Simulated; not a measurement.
Numerical settings for neutral darmstadtium, [Rn] 5f14 6d9 7s1. All-electron calculation, scalar-relativistic Kohn-Sham, PBE, spin-polarised, spherical densities, finite nucleus; open shells are filled with parallel spins first (spin-orbit coupling, left out, can overturn this in heavy ions); Fermi nuclear charge, rms radius 6.05 fm (estimated from 0.836 A^(1/3) + 0.57 fm). Program: a radial shooting solver on a logarithmic mesh with Libxc functionals. The defaults (mesh step 0.008 in ln r, mesh end at 40 bohr or more with all orbitals vanishing there, Anderson mixing 0.5 over 9 steps, residual threshold near 1e-9 with the energy settled to 1e-9 hartree or 1e-11 of itself, here a cap of 62 iterations) give E = -44674.314 hartree and 6d at -5.189 eV in 15 iterations. Run on one thread of a shared host, so times are rough (Arm Neoverse V1): 0.4 s of CPU time, 0.4 s wall, 15 iterations on 2440 mesh points. Changes against that run (0 stands for a change within the tolerance of the run):

setting,iterations,converged,E (mhartree),e(6d) (meV),CPU (s)
mesh step in ln r 0.03,15,yes,+0.0363,0,0.13
mesh step in ln r 0.12,2,no,diverged,-,0.01
mesh step in ln r 0.08,2,no,diverged,-,0.03
mesh end (bohr) 5,15,yes,+92.1,+1.94e+03,0.36
mesh end (bohr) 20,15,yes,0,0,0.39
residual threshold 0.1,11,yes,0,-0.0641,0.33
residual threshold 1e-05,11,yes,0,-0.0641,0.33
mixing 1.5,16,yes,0,0,0.42
"linear mixing, mixing 0.2",62,no,-0.00369,-0.00393,1.4
"linear mixing, mixing 0.8",62,no,+2.86e+05,+5.19e+03,2.9
mixing history 3,18,yes,0,0,0.44
iteration cap 5,5,no,+2.14,-101,0.17

Settings that end as converged yet miss the energy by more than 1 mhartree: mesh end (bohr) 5 (+0.0921 hartree). A mesh that ends early acts as a hard wall.
